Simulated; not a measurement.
Values are calculated unless marked as measured or tabulated.
The xenon ion Xe3+, 51 electrons, occupied as [Kr] 4d8 5s2 5p3 4f2 (not the ground configuration). Level of theory: Dirac Kohn-Sham, exchange-only B88, spin-unpolarised, spherical densities, point nucleus; open shells fill j = l - 1/2 first (a radial shooting solver on a logarithmic mesh with Libxc functionals).

X-ray form factor f0, the Fourier transform of the density (f0(0) = 51):

sin(theta)/lambda (1/angstrom),f0 (electrons)
0.05,50.298
0.1,48.379
0.15,45.689
0.2,42.705
0.25,39.772
0.3,37.061
0.4,32.422
0.5,28.618
0.6,25.440
0.8,20.695
1,17.603
1.25,14.828
1.5,12.428
2,8.540

Run time: the calculation behind this took 0.15 s of wall time on one thread of Arm Neoverse V2. The host was shared with other jobs.
